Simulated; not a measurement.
The numbers below are computed, except where a source is named.
Pa60+, 31 electrons, occupied as [Ar] 3d10 4s2 4p1 (the NIST ground configuration). Level of theory: non-relativistic Kohn-Sham, PBE, spin-polarised, spherical densities, point nucleus; open shells are filled with parallel spins first (spin-orbit coupling, left out, can overturn this in heavy ions); relativity is left out, which matters for an element this heavy (a radial shooting solver on a logarithmic mesh with Libxc functionals).

Radial electron density D(r) = 4 pi r^2 rho(r):

r (bohr)   D(r) (e/bohr)   spin D(r)
0.000891           4.624  -0.0000270
0.0009966          5.675  -0.0000290
0.001124           7.050  -0.0000288
0.001267           8.731  -0.0000242
0.001429           10.78  -0.0000115
0.001611           13.26   0.0000152
0.001816           16.23   0.0000655
0.002048           19.79    0.000155
0.002309           23.99    0.000307
0.002603           28.90    0.000559
0.002911           34.19    0.000934
0.003283           40.63     0.00157
0.003701           47.88     0.00257
0.004173           55.89     0.00414
0.004705           64.53     0.00655
0.005305           73.63      0.0102
0.005981           82.89      0.0158
0.006744           91.95      0.0240
0.007604           100.3      0.0361
0.008505           107.1      0.0521
0.009589           112.8      0.0764
0.01081            116.4       0.110
0.01219            117.8       0.156
0.01374            116.9       0.218
0.0155             114.4       0.296
0.01747            111.1       0.394
0.0197             108.3       0.508
0.02221            107.6       0.634
0.02484            109.9       0.751
0.02801            116.4       0.860
0.03158            126.7       0.926
0.03561            139.5       0.925
0.04015            152.0       0.832
0.04527            161.0       0.646
0.05104            163.9       0.394
0.05755            159.7       0.143
0.06489            149.9    -0.00204
0.07258            139.1      0.0534
0.08183            130.7       0.375
0.09226            128.9       0.920
0.104              134.0        1.50
0.1173             141.3        1.83
0.1322             143.6        1.68
0.1491             134.7        1.05
0.1681             113.5       0.294
0.1895             84.98    -0.00253
0.212              59.06       0.536
0.239              38.25        1.93
0.2695             26.23        3.55
0.3039             20.02        4.53
0.3426             15.55        4.37
0.3863             10.79        3.28
0.4356             6.162        1.93
0.4911             2.778       0.879
0.5537            0.9599       0.307
0.6193            0.2730      0.0885
0.6983           0.05189      0.0171
0.7873          0.006899     0.00233
0.8877         0.0006172    0.000214

D(r) has 3 maxima, at r = 0.0123, 0.0506, 0.128 bohr, and minima at 0.0215, 0.0894 bohr, inside which lie 1.93, 11.55 electrons.

Cost: the calculation behind this needed 0.16 s of wall time on one thread (processor not recorded).
